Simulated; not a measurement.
Question: Neutral bohrium, [Rn] 5f14 6d5 7s2. Method: non-relativistic Kohn-Sham, LDA (Slater exchange, Perdew-Wang correlation), spin-polarised, spherical densities, point nucleus; computed with a radial shooting solver on a logarithmic mesh with Libxc functionals. Every spin shell is full or empty, so the densities are truly spherical. Functionals are evaluated on that one density, not self-consistently. Rank these orbital-free kinetic functionals by their error against the exact value of the orbitals, and give that value: Thomas-Fermi, von Weizsacker, TF + vW/9, TF + vW/5, LC94, APBEK, revAPBEK, Perdew 92, Thakkar, Pearson, LKT, DePristo-Kress, Ernzerhof.

Answer: Exact: 36718.8 hartree. From best to worst, with 100 (|E| - |E exact|)/|E exact| (equal figures are ties): LC94 +0.04, APBEK +0.05, revAPBEK +0.17, DePristo-Kress -0.20, Ernzerhof -0.45, Perdew 92 -0.62, TF + vW/9 -0.63, Pearson -0.75, Thakkar -0.85, TF + vW/5 +2.22, Thomas-Fermi -4.19, LKT +14.26, von Weizsacker -67.93.

The calculation behind this took 0.25 s of wall time on one thread (processor not recorded).
